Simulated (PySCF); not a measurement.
CH8O2Si3. Atoms are numbered in the order given.

```xyz
14

O      0.5317     1.5972     0.5682
C      1.7106     1.3622     0.4137
O      2.2192     0.1468     0.2414
Si     1.1236    -1.2134     0.2547
Si    -0.7761    -0.7570    -1.0464
Si    -2.3343     0.4953     0.1917
H      2.4977     2.1412     0.3965
H      0.7783    -1.4755     1.6774
H      1.9895    -2.3063    -0.2512
H     -1.3479    -2.0621    -1.4978
H     -0.3198    -0.0206    -2.2614
H     -2.2659     1.9329    -0.1742
H     -2.0754     0.3202     1.6466
H     -3.7118    -0.0026    -0.0956
```
Charge 0, spin multiplicity 1.

The structure is a stationary point at TPSSh-D3(BJ)/def2-SVP. This is a generated structure with no PubChem entry under its InChIKey; it may be hypothetical. The values are those of a single conformer.

Computed with PySCF with HF/def2-TZVP.

ESP charges are fitted to the potential on shells at 1.4 to 2.0 van der Waals radii. Atomic charges (e):

```csv
atom,IAO,Mulliken,meta-Löwdin,ESP fit
O1,-0.55,-0.49,-0.55,-0.58
C2,0.56,0.48,0.57,0.69
O3,-0.66,-0.49,-0.63,-0.48
Si4,0.85,0.44,0.75,0.49
Si5,0.27,0.07,0.22,0.12
Si6,0.51,0.17,0.41,0.28
H7,0.13,0.13,0.11,0.05
H8,-0.17,-0.04,-0.13,-0.08
H9,-0.16,-0.04,-0.13,-0.10
H10,-0.15,-0.04,-0.12,-0.09
H11,-0.14,-0.03,-0.11,-0.05
H12,-0.15,-0.03,-0.11,-0.06
H13,-0.16,-0.04,-0.12,-0.07
H14,-0.17,-0.06,-0.14,-0.11
```

Computed Mayer and Wiberg (Löwdin basis) orders of the bonds:
```json
[
 {"bond": "O1–C2", "Mayer": "1.85", "Wiberg": "2.67"},
 {"bond": "C2–O3", "Mayer": "1.15", "Wiberg": "1.81"},
 {"bond": "O3–Si4", "Mayer": "0.83", "Wiberg": "1.21"},
 {"bond": "Si4–Si5", "Mayer": "0.97", "Wiberg": "1.09"},
 {"bond": "Si5–Si6", "Mayer": "0.96", "Wiberg": "1.12"},
 {"bond": "C2–H7", "Mayer": "0.97", "Wiberg": "0.89"},
 {"bond": "Si4–H8", "Mayer": "0.96", "Wiberg": "0.94"},
 {"bond": "Si4–H9", "Mayer": "0.97", "Wiberg": "0.95"},
 {"bond": "Si5–H10", "Mayer": "0.96", "Wiberg": "0.93"},
 {"bond": "Si5–H11", "Mayer": "0.95", "Wiberg": "0.93"},
 {"bond": "Si6–H12", "Mayer": "0.97", "Wiberg": "0.96"},
 {"bond": "Si6–H13", "Mayer": "0.96", "Wiberg": "0.96"},
 {"bond": "Si6–H14", "Mayer": "0.96", "Wiberg": "0.96"}
]
```
